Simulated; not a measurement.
Reaction (formal exchange of groups at the Si–C bond): `COC(=O)[SiH3]` + `[CH3][GeH2][SH]` → `[SiH3][GeH2][SH]` + `COC(C)=O`

Isolated molecules relaxed with PBE0-D4/def2-TZVP; ΔE leaves out vibrations. CBS: MP2 limit from def2 TZ/QZ plus the TZ coupled-cluster correction, frozen cores. DFT in def2-TZVPP. B3LYP here is the variant with VWN-RPA as its local correlation; programs differ in this. HSE06 is defined as in plane-wave codes. For Ge outer-core shells are correlated without core-valence functions, which leaves a few kJ/mol of doubt a bond. Scalar relativity is left out up to krypton. One conformer a species, not always the lowest.

```json
{"level": "PBE-D4", "ΔE (kJ/mol)": "-31.7"}
{"level": "HSE06-D4", "ΔE (kJ/mol)": "-36.4"}
{"level": "r2SCAN", "ΔE (kJ/mol)": "-30.6"}
{"level": "B3LYP", "ΔE (kJ/mol)": "-28.0"}
{"level": "HSE06", "ΔE (kJ/mol)": "-36.2"}
{"level": "MP2/def2-TZVPP", "ΔE (kJ/mol)": "-20.7"}
{"level": "SCS-MP2/def2-TZVPP", "ΔE (kJ/mol)": "-20.6"}
{"level": "CCSD/CBS(def2)", "ΔE (kJ/mol)": "-28.0"}
```

Q: What does CCSD(T)/CBS give? (Estimate.)

A: The calculation gave: -25.7 kJ/mol. The listed levels differ from it by -6.0, -10.7, -4.9, -2.3, -10.5, 5.0, 5.1, -2.3 kJ/mol.

Largest T1 diagnostic among the species: 0.016.

From PBE to PBE0 (25 % exact exchange), in def2-TZVPP and without D4, ΔE moves by −4.7 kJ/mol. Leaving LDA and LC-ωPBE aside and taking each functional with its dispersion term where it has one, the values, not all of them listed here, spread over 13.4 kJ/mol, from PBE0-D4 to BLYP-D4. LDA lies −6.4 kJ/mol from PBE without D4.

CCSD(T)/CBS has its own doubt, a few kJ/mol and more with outer-core shells, so smaller differences from it don't rank the levels.

Wall-clock times of runs on species here (9 to 11 atoms): BLYP-D4/def2-TZVPP single point (4 runs), 1 to 2.9 s each; LC-wPBE/def2-TZVPP single point (3 runs), 1.3 to 4.2 s each; PBE0-D4/def2-TZVP relaxation (4 runs), 12 to 30 s each; PBE0-D4/def2-TZVP vibrational analysis (4 runs), 76 s to 2.8 min each. They ran on 2 to 4 threads of various AMD EPYC, Arm Neoverse and Intel Xeon processors. The hosts were shared with other jobs. The program was a development build.
